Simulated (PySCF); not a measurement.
Al(H)2(F)(SH2) (AlFH4S), SMILES S.[F][AlH2] (of its parts, which are bonded in the computed structure), neutral, multiplicity 1.

Geometry optimised at B3LYP-D3(BJ)/def2-TZVP.

Method: TDA-PBE0/def2-SVPD (PySCF).

Vertical excitations.  State labels are in the subgroup Cs.

Q: Give excitation energies, oscillator strengths and character. (An estimate is asked for; the answer gives what the named calculation found.)

A: 
| state | symmetry | energy (eV) | λ (nm) | f | main pairs |
|---|---|---|---|---|---|
| S1 | A" | 6.37 | 195 | 0.005 | HOMO→LUMO 95 % |
| S2 | A' | 6.42 | 193 | 0.021 | HOMO→LUMO+1 99 % |
| S3 | A" | 6.74 | 184 | 0.001 | HOMO−1→LUMO+1 91 % |
| S4 | A" | 6.98 | 178 | 0.013 | HOMO→LUMO+2 92 % |
| S5 | A' | 7.15 | 173 | 0.109 | HOMO−1→LUMO 96 % |
| S6 | A" | 7.41 | 167 | 0.002 | HOMO→LUMO+3 87 % |
| S7 | A' | 8.11 | 153 | 0.189 | HOMO−1→LUMO+2 89 % |
| S8 | A" | 8.15 | 152 | 0.210 | HOMO→LUMO+4 66 %, HOMO→LUMO+6 16 % |
| S9 | A' | 8.33 | 149 | 0.012 | HOMO→LUMO+5 71 %, HOMO−1→LUMO+3 19 % |
| S10 | A" | 8.43 | 147 | 0.016 | HOMO→LUMO+6 70 %, HOMO→LUMO+4 11 % |
| T1 | A" | 6.07 | 204 | 0 | HOMO→LUMO 63 %, HOMO→LUMO+2 28 % |
| T2 | A' | 6.26 | 198 | 0 | HOMO→LUMO+1 97 % |
| T3 | A" | 6.30 | 197 | 0 | HOMO−1→LUMO+1 85 % |
| T4 | A" | 6.63 | 187 | 0 | HOMO→LUMO+2 63 %, HOMO→LUMO 28 % |
Triplets are in the Tamm–Dancoff approximation.
